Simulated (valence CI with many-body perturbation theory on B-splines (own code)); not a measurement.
The numbers below are computed, except where a source is named.
# Es XXVIII: what the settings do

Method: relativistic CI+MBPT: four valence electrons over a frozen Dirac-Fock core [Xe] 4f14, radial functions for each j: 6 s, 6 p, 5 d, 5 f, 1 g, with the one-electron correlation potential Σ1 (screened to all orders), the two-electron term Σ2, the three-electron term Σ3, Breit, model QED; selected single and double excitations, second order for the rest, scaled by the run's own slope (own B-spline code, finite nucleus).

No measured spectrum was set against this ion. As an estimate, large intervals hold to a few tenths of a per cent, small ones and those within an open d or f shell to about a per cent. Only levels of the ground parity were solved; by the run's estimate the other parity begins above the list, which can be wrong where configurations are misplaced.

The reference run has the lowest level (5d3/2^4) J=0 and an ionisation energy of 791.697 eV. Its largest variational space holds 8705 state functions.

Levels are named by their leading jj configuration (3d3/2^4 stands for four electrons in 3d with j = 3/2), which in mixed levels can hold well under half, so a name can repeat and another be missing. Letters in brackets count levels of one name in rising energy.

Changed runs:
A. Breit term on → off
B. highest l in the core sums 6 → 5
C. natural orbitals for correlation on → off
D. box radius (bohr) 6.7303 → 0.7 (bad on purpose)

Excitation energies of the reference run in cm⁻¹, and shifts in cm⁻¹:

| Level | Reference | A | B | C |
| --- | --- | --- | --- | --- |
| (5d3/2^3 5d5/2) J=1 | 122213 | +2117 | +27 | -219 |
| (5d3/2^3 5d5/2) J=4 | 149419 | +2354 | +40 | -16 |
| (5d3/2^3 5d5/2) J=2 | 152754 | +2298 | +27 | -49 |
| (5d3/2^3 5d5/2) J=3 | 159592 | +2287 | +27 | +9.4 |
| (5d3/2^2 5d5/2^2) J=0 [a] | 263690 | +4159 | +67 | -222 |
| (5d3/2^2 5d5/2^2) J=2 [a] | 264483 | +4146 | +62 | -193 |
| (5d3/2^2 5d5/2^2) J=4 [a] | 271148 | +4430 | +70 | -218 |
| (5d3/2^2 5d5/2^2) J=3 [a] | 273098 | +4322 | +60 | -216 |
| (5d3/2^2 5d5/2^2) J=5 | 283574 | +4525 | +75 | -119 |
| (5d3/2^2 5d5/2^2) J=1 | 290845 | +4285 | +64 | -49 |
| (5d3/2^2 5d5/2^2) J=6 | 291654 | +4694 | +84 | -67 |
| (5d3/2^2 5d5/2^2) J=3 [b] | 298316 | +4343 | +65 | +10 |
| Ionisation energy (eV) | 791.697 | +0.577 | +0.115 | -0.048 |

Run D: It gave no result. The program said: "need at least one array to concatenate".

Run times: 5 timed runs behind this (1 unconverged or failed) lasted 24 to 50 s of wall time each (median 48 s), on one thread of Arm Neoverse V2. The hosts were shared with other jobs, which can slow a run.
